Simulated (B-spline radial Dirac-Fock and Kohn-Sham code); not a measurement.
Width and fluorescence yield of the L3 (2p3/2) hole, Bi to U

Model: a relativistic independent-particle model: LDA orbitals of the hole state, radiative multipoles to third order, Auger rates from the Coulomb interaction with a continuum orbital, Dirac-Fock energies. Program: a radial atomic solver. Free neutral atoms. Recommended widths: Campbell and Papp (2001); yields: xraylib tables.

```
 Z  element  Γ (eV)  recommended Γ      ω  Coster-Kronig yield  tabulated ω
83       Bi    6.25           6.27  0.350                0.000        0.373
84       Po    6.44           6.46  0.360                0.000        0.386
85       At    6.64           6.66  0.370                0.000        0.399
86       Rn       ?              ?      ?                    ?            ?
87       Fr    7.04           7.08  0.389                0.000        0.424
88       Ra    7.26           7.29  0.399                0.000        0.437
89       Ac    7.48           7.51  0.409                0.000        0.450
90       Th    7.70           7.74  0.419                0.000        0.463
91       Pa    7.93           7.97  0.429                0.000        0.476
92        U    8.16           8.20  0.438                0.000        0.489
```

Q: What does the model give for Rn?

A: Γ = 6.84 eV, ω = 0.379, Coster-Kronig yield 0.000; the recommended width is 6.87 eV; the tabulated yield is 0.411.

Values without a named source are computed, but for edge energies of neutral atoms, which are taken from tables.
